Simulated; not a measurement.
Reactions of C3H4BClS (`CBC(Cl)=C=S`).

Computed with an electronic-structure code on PBE0-D4/def2-TZVP structures; ΔE is electronic, products minus reactants. CCSD(T)/CBS adds triple-zeta CCSD(T) − MP2 to the extrapolated MP2 energy (def2 sets, frozen cores). This one scheme is used for every species, atoms too. No spin–orbit coupling; open shells (•) take unrestricted orbitals. Spin–orbit coupling would lower the free atoms: a little for B, C, Cl, S. One conformer a species, not always the lowest.

Problem. Order these by ΔE at CCSD(T)/CBS, lowest first. (Best estimate.)
A. `CBC(Cl)=C=S` → B• + 3 C• + Cl• + 4 H• + S•
B. `CBC(Cl)=C=S` + CH₃OH → `CBOC` + `S=C=CCl`
C. `CBC(Cl)=C=S` → `ClC1=CCSB1`
D. `CBC(Cl)=C=S` + `CC(O)=S` → `CBCC(O)=S` + `S=C=CCl`
E. `CBC(Cl)=C=S` + `CBF` → `CBB(C)F` + `S=C=CCl`
F. `CBC(Cl)=C=S` + `OCO` → `CBOCO` + `S=C=CCl`
G. `CBC(Cl)=C=S` + H₂ → `S=C=CCl` + `BC`
H. `CBC(Cl)=C=S` + `[SiH3]N[SiH3]` → `CBN([SiH3])[SiH3]` + `S=C=CCl`

Solution. C (-162.6 kJ/mol), B (-79.1 kJ/mol), F (-68.9 kJ/mol), H (-46.0 kJ/mol), G (+57.4 kJ/mol), D (+87.0 kJ/mol), E (+102.4 kJ/mol), A (+3938.3 kJ/mol).

Largest T1 diagnostic: 0.017, for `CC(O)=S`.

Wall-clock times of runs on species here: PBE0-D4/def2-TZVP vibrational analysis (10 runs), 0.15 s to 3.5 min each. They ran on 2 to 4 threads of AMD EPYC 7R13 or Arm Neoverse V1 (where recorded), plus one NVIDIA H100 GPU for one of the runs. Some shared hosts and GPUs; development build.
